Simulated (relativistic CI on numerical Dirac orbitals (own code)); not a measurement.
**Line list: Electric-dipole lines, Bk⁶⁸⁺**

Calculated at this level of theory: Dirac-Coulomb-Breit CI, separate exchange-only KLI orbitals for each configuration, QED by a radiative potential, unscaled Slater integrals (own radial code, finite nucleus).

Configuration list (outside the closed core [Ar]): 3d10.4s, 3d10.4p, 3d10.4d, 3d10.4f, 3d10.5s, 3d10.5p, 3d10.5d, 3d10.5f, 3d10.5g, 3d9.4p2, 3d9.4s2, 3d8.4s.4p2, 3d10.6s, 3d9.4p.4d, 3d10.6p, 3d10.6d, 3d9.4p.4f, 3d9.4s.4p, 3d10.6f, 3d8.4s.4d2, 3d9.4d2, 3d8.4s.4f2, 3d10.7s, 3d9.4d.4f, 3d9.4s.4d, 3d9.4f2, 3d10.8s, 3d9.4s.4f, 3d8.4s2.4p, 3d9.4s.5s, 3d8.4s2.4d, 3d9.4s.5p, 3d8.4s2.4f, 3d8.4s.4p.4d, 3d9.4s.5d, 3d9.4s.5f. Levels of other configurations are missing.

```tsv
λ vac (nm)	Lower	Upper	A (s⁻¹)	E lower (eV)	E upper (eV)
0.28032	3d10.4s 2S_1/2 [1]	3d9.4p.4d 2D°_3/2 [213]	2.50e+14	0.00	4422.88
0.28046	3d10.4s 2S_1/2 [1]	3d9.4s.4f 2P°_3/2 [209]	7.64e+14	0.00	4420.75
0.28052	3d10.4p 2P°_1/2 [2]	3d9.4p.4f 2P_1/2 [258]	1.34e+15	163.84	4583.64
0.28063	3d10.4s 2S_1/2 [1]	3d9.4s.4f 2P°_1/2 [207]	1.05e+15	0.00	4418.01
0.28085	3d10.4p 2P°_1/2 [2]	3d9.4p.4f 2D_3/2 [255]	1.35e+15	163.84	4578.38
0.28103	3d10.4s 2S_1/2 [1]	3d9.4s.4f 2P°_3/2 [198]	2.46e+14	0.00	4411.79
0.29448	3d10.4p 2P°_3/2 [3]	3d9.4p.4f 4P_1/2 [355]	8.59e+14	595.19	4805.53
0.29454	3d10.4s 2S_1/2 [1]	3d9.4s.4f 2P°_1/2 [151]	8.69e+14	0.00	4209.37
0.29468	3d10.4s 2S_1/2 [1]	3d9.4s.4f 2P°_3/2 [149]	8.57e+14	0.00	4207.37
0.29477	3d10.4p 2P°_3/2 [3]	3d9.4p.4f 2D_5/2 [354]	8.64e+14	595.19	4801.31
0.29486	3d10.4p 2P°_1/2 [2]	3d9.4p.4f 2D_3/2 [187]	9.20e+14	163.84	4368.65
0.29489	3d10.4p 2P°_1/2 [2]	3d9.4p.4f 2P_1/2 [186]	9.32e+14	163.84	4368.24
0.29500	3d10.4p 2P°_3/2 [3]	3d9.4p.4f 2P_3/2 [353]	6.72e+14	595.19	4797.99
0.62712	3d10.4p 2P°_3/2 [3]	3d10.5d 2D_5/2 [12]	3.02e+13	595.19	2572.23
0.66860	3d10.4d 2D_3/2 [4]	3d10.5f 2F°_5/2 [13]	5.53e+13	825.16	2679.55
0.69552	3d10.4d 2D_5/2 [5]	3d10.5f 2F°_7/2 [14]	6.00e+13	911.65	2694.26
0.77370	3d10.4f 2F°_5/2 [6]	3d10.5g 2G_7/2 [15]	1.02e+14	1150.75	2753.24
0.78340	3d10.4f 2F°_7/2 [7]	3d10.5g 2G_9/2 [16]	1.04e+14	1177.22	2759.86
1.3123	3d10.5d 2D_5/2 [12]	3d10.6f 2F°_7/2 [34]	1.46e+13	2572.23	3517.04
1.8605	3d9.4p2 2D_5/2 [25]	3d9.4p.4d 2F°_7/2 [88]	9.14e+12	3325.64	3992.03
1.8624	3d9.4s.4p 2F°_5/2 [28]	3d9.4s.4d 4G_7/2 [99]	9.13e+12	3397.22	4062.93
1.8649	3d9.4s.4p 2F°_7/2 [19]	3d9.4s.4d 4G_9/2 [57]	9.13e+12	3155.27	3820.12
1.8748	3d10.4p 2P°_1/2 [2]	3d10.4d 2D_3/2 [4]	6.67e+12	163.84	825.16
2.0469	3d9.4s2 2D_5/2 [17]	3d9.4s.4p 2D°_5/2 [43]	7.36e+12	3002.25	3607.98
2.0620	3d9.4s2 2D_5/2 [17]	3d9.4s.4p 2F°_7/2 [41]	7.30e+12	3002.25	3603.54
2.0831	3d10.4s 2S_1/2 [1]	3d10.4p 2P°_3/2 [3]	5.19e+12	0.00	595.19
3.9120	3d10.5p 2P°_1/2 [9]	3d10.5d 2D_3/2 [11]	2.15e+12	2212.71	2529.64
3.9179	3d10.4p 2P°_3/2 [3]	3d10.4d 2D_5/2 [5]	9.71e+11	595.19	911.65
4.3493	3d10.5s 2S_1/2 [8]	3d10.5p 2P°_3/2 [10]	1.58e+12	2133.33	2418.39
8.0595	3d10.5p 2P°_3/2 [10]	3d10.5d 2D_5/2 [12]	3.26e+11	2418.39	2572.23
```

Terms are leading LS components. Brackets give the number of a level in order of energy, since labels repeat. The list gives strong lines, with weight on those to low levels, without lines whose two gauges differ by over a factor of 2.5, among the lowest 400 of 3396 levels, so that lines to higher ones, which can be the strongest, are missing. Levels whose partners in the same complex of configurations lie outside the list can be far off, and so can their lines. Rates are taken at the computed energies, electric ones in the length gauge.

At this charge energies of transitions that change n are usually good to better than 1 %, and those within a shell (Δn = 0) to a few per cent.

LS names give the leading component of a level, which can be under half, so a name can repeat, a term be missing and a line seem to break the LS rules.

The calculation behind this took 3.8 s on one thread (processor not recorded).
